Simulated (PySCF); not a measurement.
**Ionisation energy of Bh⁶³⁺ by level of theory**

Bh⁶³⁺ [Kr] 4d8 (3F) → Bh⁶⁴⁺ [Kr] 4d7 (4F), as a difference of total energies. Computed with PySCF 2.14 in an even-tempered Gaussian basis (18 s from 10 bohr⁻², ratio 2.5; 14 p from 14 bohr⁻², ratio 2.5; 8 d from 14 bohr⁻², ratio 2.5; 4 f from 62 bohr⁻², ratio 2.7; 3 g from 93 bohr⁻², ratio 2.7), with scalar relativity by spin-free X2C-1e. The calculations carry no spin-orbit coupling.

| method | ionisation energy (eV) |
| --- | --- |
| UHF | 4440.5 |
| B3LYP | 4442.5 |
| B97-3 | 4443.2 |

Spin-orbit coupling is strong in these open shells (close to jj coupling). The scalar numbers leave it out and a first-order estimate fails, so it can dominate the gap to the real levels.

Breit and QED terms and the two-electron picture change are absent.

For comparison: 4390 ± 19 eV (theoretical estimate listed by NIST; NIST Atomic Spectra Database, ionization energies).
